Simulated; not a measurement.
All values below come from frozen-core CCSD(T)/def2-SVP // B3LYP-D3(BJ)/def2-SVP.

Input:
```yaml
crystal:
  periodic: [false, false, false]
  atoms:
    - { symbol: C, position_ang: [-0.762969, 1.18478, 0.662136] }
    - { symbol: B, position_ang: [0.477291, 1.593685, -0.430729] }
    - { symbol: C, position_ang: [-0.514087, -1.422311, 0.371471] }
    - { symbol: B, position_ang: [1.01981, -0.943834, 0.950313] }
    - { symbol: B, position_ang: [-1.069229, 0.922817, -0.990731] }
    - { symbol: B, position_ang: [0.844549, 0.888253, 1.154945] }
    - { symbol: B, position_ang: [-0.474906, -0.219232, 1.557185] }
    - { symbol: B, position_ang: [0.757655, -1.343022, -0.758028] }
    - { symbol: B, position_ang: [-0.898333, -0.867993, -1.190598] }
    - { symbol: B, position_ang: [0.441984, 0.2176, -1.569601] }
    - { symbol: B, position_ang: [1.704507, 0.193834, -0.268013] }
    - { symbol: B, position_ang: [-1.679049, -0.187682, 0.240446] }
    - { symbol: H, position_ang: [-1.297137, 1.994192, 1.161903] }
    - { symbol: H, position_ang: [0.771977, 2.718748, -0.674904] }
    - { symbol: H, position_ang: [-0.876172, -2.406763, 0.67161] }
    - { symbol: H, position_ang: [1.713409, -1.641944, 1.620756] }
    - { symbol: H, position_ang: [-1.817711, 1.594166, -1.628993] }
    - { symbol: H, position_ang: [1.407906, 1.539858, 1.977169] }
    - { symbol: H, position_ang: [-0.783327, -0.376317, 2.698229] }
    - { symbol: H, position_ang: [1.253457, -2.311587, -1.235747] }
    - { symbol: H, position_ang: [-1.522065, -1.511914, -1.97451] }
    - { symbol: H, position_ang: [1.243842, 0.392685, -2.477489] }
    - { symbol: H, position_ang: [2.879008, 0.321382, -0.402444] }
    - { symbol: H, position_ang: [-2.820215, -0.329454, 0.53577] }
basis:
  gaussian: { orbitals: def2-SVP }
correlation:
  method: ccsd_t
total_charge: 1
magnetization:
  spin_polarized: true
  initial_magnetization: 1
```

Output:

```
Functional definition: HF
2340 factors; integrals over basis functions are off by at most 1.2e-3 eV
mean field evaluation 1: about -8944.7370 eV, gradient 3.5e1 eV
mean field evaluation 2: about -8944.9598 eV, gradient 3.5e1 eV
mean field evaluation 4: about -8953.7995 eV, gradient 4.9e0 eV
mean field evaluation 8: about -8954.1037 eV, gradient 4.5e-1 eV
mean field evaluation 16: about -8954.1169 eV, gradient 2.4e-6 eV
mean field evaluation 32: about -8953.9155 eV, gradient 1.7e0 eV
mean field evaluation 64: about -8952.1414 eV, gradient 9.1e-3 eV
mean field evaluation 96: about -8952.7351 eV, gradient 1.1e-2 eV
mean field evaluation 128: about -8952.1038 eV, gradient 9.9e-3 eV
mean field -8954.11687399 eV, -329.0577258007 hartree, gradient 2.4e-6 eV, S^2 0.772522; 4 other end points of the search recorded, 0 dependent functions left out
determinant -8954.11687399 eV, -329.0577258007 hartree, with singles and doubles -8989.45120730 eV, -330.3562385993 hartree
determinant -8952.73504847 eV, -329.0069446495 hartree, with singles and doubles -8988.25194666 eV, -330.3121665837 hartree
determinant -8952.14144174 eV, -328.9851300046 hartree, with singles and doubles -8987.75351728 eV, -330.2938496417 hartree
12 core orbitals not correlated
reference -8954.11687399 eV, -329.0577258007 hartree; 25, 24 occupied and 191, 192 virtual orbitals, 2340 factors
second order -33.68559502 eV of doubles, -0.00000000 eV of singles
cycle   1  -35.33388272 eV  change    4.5e-4 eV  update   5.1e-3
cycle   2  -35.33507320 eV  change   -1.2e-3 eV  update   4.1e-3
cycle   3  -35.33285141 eV  change    2.2e-3 eV  update   3.0e-3
cycle   4  -35.33684489 eV  change   -4.0e-3 eV  update   9.9e-4
cycle   5  -35.33837983 eV  change   -1.5e-3 eV  update   5.8e-4
cycle   6  -35.33786125 eV  change    5.2e-4 eV  update   3.9e-4
cycle   7  -35.33759474 eV  change    2.7e-4 eV  update   1.5e-4
cycle   8  -35.33739673 eV  change    2.0e-4 eV  update   9.4e-5
cycle   9  -35.33743755 eV  change   -4.1e-5 eV  update   5.2e-5
cycle  10  -35.33754087 eV  change   -1.0e-4 eV  update   2.9e-5
cycle  11  -35.33752565 eV  change    1.5e-5 eV  update   1.4e-5
perturbative correction -1.82818753 eV, -0.0671846525 hartree
Total energy: -8991.28258717 eV, -330.4235405681 hartree
```

Cost: around 2.2 core-hours (rough).
